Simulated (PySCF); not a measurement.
One ligand changed at a time: L-Au-X. All species are isolated molecules in the gas phase. One relaxed conformer stands for each flexible species; it need not be the lowest. Multiplicities are imposed; where one is given, others were not computed.

Computed with B3LYP-D3(BJ)/def2-TZVP // PBE-D3(BJ)/def2-SVP in PySCF. All candidates: neutral, multiplicity 1. B3LYP has the VWN-RPA correlation part, as in Gaussian. 

LUMO: -1.48 eV
HOMO: -6.70 eV
HOMO–LUMO gap: 5.21 eV

Question: Name which member has these values.
(A) [Au(H2O)(H)]
(B) [Au(CNH)(OH)]
(C) [Au(H2O)(CH3)]
(D) [Au(CO)(CN)]

Answer: B, [Au(CNH)(OH)]. The others give [Au(H2O)(CH3)]: -1.12 eV, -6.35 eV, 5.23 eV; [Au(H2O)(H)]: -1.27 eV, -6.61 eV, 5.34 eV; [Au(CO)(CN)]: -3.30 eV, -8.69 eV, 5.39 eV
